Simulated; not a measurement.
All-electron atom: Cf+ in [Rn] 5f10 6d1 (not the ground configuration).

Calculated with a radial shooting solver on a logarithmic mesh with Libxc functionals: scalar-relativistic Kohn-Sham, TASK exchange with Perdew-Wang LDA correlation, spin-polarised, spherical densities, finite nucleus; open shells are filled with parallel spins first (spin-orbit coupling, left out, can overturn this in heavy ions); meta-GGA in the generalised Kohn-Sham scheme; Fermi nuclear charge, rms radius 5.84 fm (estimated from 0.836 A^(1/3) + 0.57 fm).

Energy parts (hartree):
part                       energy
total                 -32914.3125
kinetic                39788.9518
electron-nucleus      -84308.4451
Hartree                12131.2403
exchange-correlation    -526.0595

Orbitals (lengths in bohr, moments of r in powers of bohr):
orbital,occ.,eigenvalue (hartree),<r^4>
1s up,1,-4985.224,1.391e-07
1s down,1,-4985.224,1.391e-07
2s up,1,-957.3655,0.00001845
2s down,1,-957.3643,0.00001844
2p up,3,-776.7184,0.00001799
2p down,3,-776.7172,0.00001799
3s up,1,-247.3670,0.0006491
3s down,1,-247.3400,0.0006490
3p up,3,-197.8408,0.0008152
3p down,3,-197.8119,0.0008151
3d up,5,-158.7975,0.0006359
3d down,5,-158.7741,0.0006358
4s up,1,-65.76220,0.01271
4s down,1,-65.74561,0.01271
4p up,3,-49.56299,0.01824
4p down,3,-49.54975,0.01824
4d up,5,-34.63634,0.02252
4d down,5,-34.62071,0.02250
4f up,7,-19.32975,0.02351
4f down,7,-19.30249,0.02345
5s up,1,-15.25981,0.2147
5s down,1,-15.18685,0.2133
5p up,3,-10.09282,0.3622
5p down,3,-9.99448,0.3598
5d up,5,-5.01045,0.7110
5d down,5,-4.88787,0.7093
5f up,7,-0.38329,6.938
5f down,3,-0.24915,9.283
6s up,1,-2.41630,5.376
6s down,1,-2.30596,5.570
6p up,3,-1.18754,14.26
6p down,3,-1.09634,14.61
6d up,1,-0.18658,236.6

The highest occupied level is 6d up at -5.077 eV. The electron density at the nucleus is 1.156e+07 e/bohr^3 (large components only). Spin moment in Bohr magnetons: 5.

Empty levels of this run are not shown, since the potential may be unsettled where no density lies.

The calculation behind this took 0.41 s of wall time on one thread of Arm Neoverse V2. The host was shared, so the time is rough.
